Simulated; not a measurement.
Basis-set extrapolation for C3H6BCl (`C=CB(C)Cl`) (PBE0-D4/def2-TZVP geometry, frozen core). Multiplicity 1, RHF reference.

```
                      def2-TZVPP   def2-QZVPP
                 HF  -601.384858  -601.403756
    MP2 correlation    -0.783803    -0.841075
CCSD(T) correlation    -0.872679      not run
```

Energies in hartree. Use E(X) = E(∞) + A·exp(−7.88·√X) for Hartree–Fock and E(X) = E(∞) + B·X^(−2.97) for correlation, with X = 3 and 4, and add CCSD(T) minus MP2 of the smaller set to the MP2 limit.

Task: What is the CCSD(T) energy at the basis-set limit?

Result: HF limit: -601.403756 + (-0.018898) × 0.13774 = -601.40636. MP2 limit: -0.841075 + (-0.057272) × 0.74074 = -0.88350. Higher-order term: -0.872679 − (-0.783803) = -0.08888. Total: -602.37874 hartree, 318.2 kJ/mol below CCSD(T)/def2-TZVPP.

Wall-clock times of runs on this molecule (11 atoms): PBE0-D4/def2-TZVPP single point, 2.3 s; PBE0-D4/def2-TZVP vibrational analysis, 2 min. They ran on 4 threads of Arm Neoverse V2. The hosts were shared, and the program was a development build.
